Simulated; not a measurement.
Results of a calculation; reference values are marked as such.
Species: Cn. Configuration: [Rn] 5f14 6d10 7s2 (a chosen configuration; the ground configuration is not known).

Code: a radial shooting solver on a logarithmic mesh with Libxc functionals. Model: scalar-relativistic Kohn-Sham, LDA (Slater exchange, VWN5 correlation), spin-polarised, spherical densities, point nucleus; hard spherical wall at 7 bohr.

Energy parts (Ry):
part                        energy
total                  -94094.4700
kinetic                127011.5568
electron-nucleus      -253237.6620
Hartree                 33456.9378
exchange-correlation    -1325.3026

Orbitals (lengths in bohr, moments of r in powers of bohr; <r^-3> diverges for s and p1/2; r(90%) holds 90 % of the orbital's charge):
orbital  occ.  eigenvalue (Ry)   <r^-3>  r(90%)      <r^2>       <r>
1s          2        -14233.19        -  0.0186  0.0001385  0.009719
2s          2        -2898.544        -  0.0649   0.002017   0.04091
2p          6        -2158.900   116400  0.0685   0.002132   0.04157
3s          2        -775.7121        -   0.158    0.01318    0.1070
3p          6        -578.9128    30650   0.176    0.01602    0.1173
3d         10        -463.2125     2679   0.167    0.01369    0.1083
4s          2        -221.0282        -   0.327    0.05899    0.2285
4p          6        -157.5548     8896   0.371    0.07554    0.2579
4d         10        -113.5683    733.1   0.392    0.08151    0.2664
4f         14        -72.68932    172.1   0.384    0.07367    0.2529
5s          2        -57.07114        -   0.634     0.2273    0.4508
5p          6        -35.95175     2552   0.742     0.3089    0.5247
5d         10        -19.94301    185.2   0.853     0.3973    0.5923
5f         14         -5.32288    31.42    1.07     0.5863    0.7099
6s          2        -10.13038        -    1.30     0.9466    0.9219
6p          6         -4.50311    506.0    1.66      1.523     1.166
6d         10         -0.59959    19.51    2.69      3.600     1.752
6f          0          0.71829  0.09767    5.71      20.24     4.375
7s          2         -0.70772        -    3.56      6.630     2.422
7p          0         -0.00987    32.79    5.01      13.66     3.527
7d          0          0.49173    2.962    5.70      20.19     4.326

The highest occupied level is 6d at -8.158 eV. The pressure on the wall is 0.186 GPa. The density falls to 0.001 e/bohr^3 at r = 4.28 bohr. Summed over all electrons, <r^2> = 77.47 bohr^2, which gives a Langevin (diamagnetic) susceptibility term of -61.4 x 10^-6 cm^3/mol.

Time and hardware: the calculation behind this needed 0.56 s of wall time on one thread (processor not recorded).
